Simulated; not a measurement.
Relaxation of Si6C3 with RKS B3LYP-D4/def2-SVP.

```sh
$ dft run in.yaml --threads 4 --pin off --events-out ev --progress --plain --max-ram 4787MiB
```

```yaml
crystal:
  periodic: [false, false, false]
  atoms:
    - {symbol: Si, position_ang: [-1.344350, 1.835170, 0.592980]}
    - {symbol: Si, position_ang: [-1.540560, -1.790730, -0.497010]}
    - {symbol: Si, position_ang: [-2.703840, 0.300800, -0.484080]}
    - {symbol: Si, position_ang: [0.975690, 2.117280, 0.351990]}
    - {symbol: Si, position_ang: [2.725820, 0.538860, -0.083630]}
    - {symbol: Si, position_ang: [0.617030, -2.406760, 0.370270]}
    - {symbol: C, position_ang: [1.515280, -0.832020, 0.160250]}
    - {symbol: C, position_ang: [0.559770, 0.302380, -0.068000]}
    - {symbol: C, position_ang: [-0.804830, -0.064980, -0.342780]}
basis:
  gaussian: {orbitals: def2-SVP}
hamiltonian: {xc: {name: B3LYP}, dispersion: d4}
scf: {lower_state_search: "off"}
output: {orbitals: {seedname: orbitals}}
relax: {f_tol: 0.02, max_steps: 100}
```

Run time 47 s (4 threads of Arm Neoverse V1 on a shared host).

Positions (Å) and forces (eV/Å) at steps 1, 2, 3, 4, 5, 6, 7, 8, 10, 12 of 12:

```xyz
9
step=1 energy=-50355.5295 eV
Si   -1.344    1.835    0.593    0.221   -0.035    0.580
Si   -1.541   -1.791   -0.497   -0.019    0.104   -0.245
Si   -2.704    0.301   -0.484    0.210    0.091   -0.457
Si    0.976    2.117    0.352   -0.317    0.562    0.213
Si    2.726    0.539   -0.084    0.273   -1.025   -0.410
Si    0.617   -2.407    0.370    0.722   -0.084    0.458
C     1.515   -0.832    0.160   -0.762    1.459    0.022
C     0.560    0.302   -0.068    0.614   -0.946   -0.026
C    -0.805   -0.065   -0.343   -0.943   -0.123   -0.135
9
step=2 energy=-50355.8056 eV
Si   -1.338    1.770    0.722    0.278   -0.193    0.204
Si   -1.513   -1.785   -0.558    0.043    0.040   -0.087
Si   -2.691    0.334   -0.565    0.352    0.081   -0.231
Si    0.967    2.112    0.383   -0.084    0.294   -0.034
Si    2.727    0.493   -0.215   -0.150   -0.614   -0.082
Si    0.637   -2.385    0.499    0.250    0.198    0.163
C     1.481   -0.793    0.223   -0.295    0.907   -0.415
C     0.550    0.309   -0.113    0.298   -0.434    0.688
C    -0.820   -0.055   -0.375   -0.694   -0.277   -0.206
9
step=3 energy=-50355.9446 eV
Si   -1.299    1.662    0.865    0.248   -0.081   -0.185
Si   -1.488   -1.791   -0.619    0.051   -0.072    0.001
Si   -2.652    0.378   -0.685    0.311    0.137    0.043
Si    0.967    2.136    0.391   -0.077   -0.048   -0.042
Si    2.706    0.447   -0.348   -0.370   -0.227    0.092
Si    0.647   -2.337    0.644    0.038    0.333   -0.279
C     1.445   -0.757    0.221    0.306    0.069    0.125
C     0.516    0.320   -0.066   -0.148    0.120    0.140
C    -0.841   -0.059   -0.404   -0.359   -0.232    0.106
9
step=4 energy=-50355.8835 eV rejected
Si   -1.201    1.550    0.877   -0.423    0.673    0.487
Si   -1.496   -1.798   -0.660    0.009   -0.227   -0.112
Si   -2.599    0.415   -0.773   -0.010    0.057    0.139
Si    0.984    2.183    0.306   -0.159    0.044    0.063
Si    2.605    0.439   -0.398    0.641    0.288   -0.429
Si    0.630   -2.289    0.576    0.050   -0.469    0.267
C     1.460   -0.717    0.319   -0.423   -0.426    0.235
C     0.487    0.324    0.033   -0.185    0.093   -0.123
C    -0.870   -0.107   -0.280    0.501   -0.033   -0.526
9
step=5 energy=-50355.9950 eV
Si   -1.260    1.638    0.872   -0.016    0.138    0.038
Si   -1.484   -1.806   -0.649    0.037   -0.039   -0.041
Si   -2.620    0.400   -0.717    0.109    0.075    0.062
Si    0.968    2.160    0.354   -0.049   -0.050   -0.023
Si    2.657    0.435   -0.390   -0.103   -0.053    0.018
Si    0.648   -2.327    0.605    0.013    0.031   -0.004
C     1.448   -0.736    0.291    0.053   -0.038   -0.029
C     0.496    0.321   -0.010   -0.070    0.138    0.055
C    -0.853   -0.084   -0.357    0.025   -0.202   -0.075
9
step=6 energy=-50356.0011 eV
Si   -1.254    1.660    0.897    0.006   -0.038   -0.080
Si   -1.458   -1.821   -0.718    0.049   -0.021    0.053
Si   -2.581    0.417   -0.696    0.061    0.092    0.017
Si    0.951    2.167    0.374    0.042   -0.078   -0.041
Si    2.586    0.430   -0.461    0.113    0.025    0.024
Si    0.623   -2.311    0.662   -0.004    0.132   -0.138
C     1.455   -0.744    0.319    0.046    0.009    0.032
C     0.503    0.317    0.008   -0.099    0.020    0.099
C    -0.825   -0.114   -0.385   -0.213   -0.142    0.034
9
step=7 energy=-50356.0106 eV
Si   -1.257    1.666    0.887   -0.015    0.020   -0.009
Si   -1.466   -1.825   -0.701    0.021   -0.020    0.012
Si   -2.583    0.422   -0.705    0.020    0.066    0.019
Si    0.954    2.164    0.354    0.004   -0.063   -0.003
Si    2.607    0.432   -0.438    0.039    0.006    0.002
Si    0.636   -2.317    0.626   -0.021    0.000   -0.017
C     1.455   -0.740    0.319    0.016    0.072   -0.012
C     0.493    0.315    0.019   -0.038    0.028    0.025
C    -0.839   -0.117   -0.360   -0.026   -0.109   -0.017
9
step=8 energy=-50356.0102 eV rejected
Si   -1.252    1.663    0.893    0.007    0.066    0.043
Si   -1.481   -1.841   -0.725    0.095   -0.075    0.065
Si   -2.572    0.427   -0.696   -0.020    0.088   -0.001
Si    0.957    2.147    0.363   -0.084   -0.003   -0.012
Si    2.619    0.442   -0.451    0.000    0.016    0.013
Si    0.610   -2.276    0.640    0.004   -0.061   -0.022
C     1.470   -0.722    0.319   -0.069   -0.087    0.003
C     0.485    0.308    0.018    0.100    0.072   -0.018
C    -0.837   -0.148   -0.362   -0.033   -0.018   -0.070
9
step=10 energy=-50356.0129 eV rejected
Si   -1.248    1.694    0.905   -0.048   -0.091   -0.080
Si   -1.471   -1.861   -0.704   -0.015   -0.031    0.012
Si   -2.572    0.442   -0.700    0.037    0.065    0.064
Si    0.952    2.148    0.361   -0.039   -0.090   -0.035
Si    2.629    0.446   -0.426   -0.003    0.025   -0.016
Si    0.627   -2.294    0.630   -0.010    0.020   -0.018
C     1.459   -0.726    0.303   -0.047    0.011    0.013
C     0.474    0.306    0.004    0.085    0.025    0.071
C    -0.850   -0.155   -0.373    0.040    0.068   -0.010
9
step=12 energy=-50356.0156 eV
Si   -1.257    1.678    0.901   -0.005   -0.003   -0.003
Si   -1.475   -1.855   -0.700    0.006   -0.005    0.000
Si   -2.565    0.452   -0.699   -0.008    0.006    0.002
Si    0.944    2.145    0.356    0.010    0.000    0.004
Si    2.625    0.447   -0.431   -0.003    0.005   -0.001
Si    0.623   -2.292    0.629    0.000    0.011   -0.001
C     1.464   -0.729    0.307   -0.009    0.004    0.006
C     0.483    0.306    0.008    0.017   -0.020   -0.008
C    -0.842   -0.152   -0.372   -0.008    0.003    0.000
```

The restricted singlet is unstable towards broken spin symmetry in Hartree–Fock (as tested in another run); at B3LYP-D4/def2-SVP this wasn't settled. Another isomer (singlet) lies 0.63 eV lower at PBE0-D4/def2-TZVP; other spin states weren't run for this one.
